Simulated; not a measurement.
Reactions of C$_{3}$H$_{5}$NO$_{2}$, SMILES `NC=COC=O`.

Program: an electronic-structure code. Geometries: PBE0-D4/def2-TZVP. ΔE: electronic, gas phase. CCSD(T)/CBS adds triple-zeta CCSD(T) − MP2 to the extrapolated MP2 energy (def2 sets, frozen cores). This one scheme is used for every species, atoms too. For atomizations the MP2-based limit and the directly extrapolated one differ by several kJ/mol either way, and by 10 to 25 for some Ge, Se and Sn compounds, so smaller differences from it don't rank the levels. Double bonds are as drawn, so ΔE can hold a change between cis and trans. DFT in def2-TZVPP. B3LYP here is the variant with VWN-RPA as its local correlation; programs differ in this. No spin–orbit coupling; open shells (•) take unrestricted orbitals. Spin–orbit coupling would lower the free atoms: a little for C, O. Each species was taken in one conformer, which may not be the lowest.

```tsv
reaction	B2PLYP (eV)	B3LYP-D4 (eV)
`N/C=C\OC=O` → `CC1N=C(O)O1`	0.44	0.54
`N/C=C\OC=O` + H₂ → `C=COC=O` + NH₃	-0.57	-0.50
`N/C=C\OC=O` + `[CH3][AlH2]` → `N/C=C/[CH2][AlH2]` + `O=CO`	-0.40	-0.38
`N/C=C\OC=O` + H–F → `N/C=C\F` + `O=CO`	0.08	0.09
`N/C=C\OC=O` → `C=C(O)C(=N)O`	0.05	0.06
`N/C=C\OC=O` → 3 C• + 5 H• + N• + 2 O•	47.69	48.22
`N/C=C\OC=O` → `C/N=C(/O)C=O`	0.30	0.33
`N/C=C\OC=O` → `O=C=CNCO`	1.17	1.20
```

**Question.** Give the CCSD(T)/CBS values in the same order. (Estimate.)

**Answer.** The calculation gave: 0.29, -0.61, -0.47, 0.16, -0.07, 47.94, 0.26, 1.16 eV.

Largest T1 diagnostic: 0.016, for `O=CO`.

Wall-clock times of runs on species here (2 to 13 atoms): PBE0-D4/def2-TZVPP single point (13 runs), 0.05 to 3 s each; B3LYP-D4/def2-TZVPP single point (13 runs), 0.1 to 4.7 s each; CCSD(T)/def2-TZVPP single point (13 runs), 0.1 s to 4.1 min each; PBE0-D4/def2-TZVP vibrational analysis (11 runs), 0.15 s to 2.7 min each. They ran on 2 to 4 threads of various AMD EPYC, Arm Neoverse and Intel Xeon processors (where recorded). Some hosts were shared with other jobs. The program was a development build.
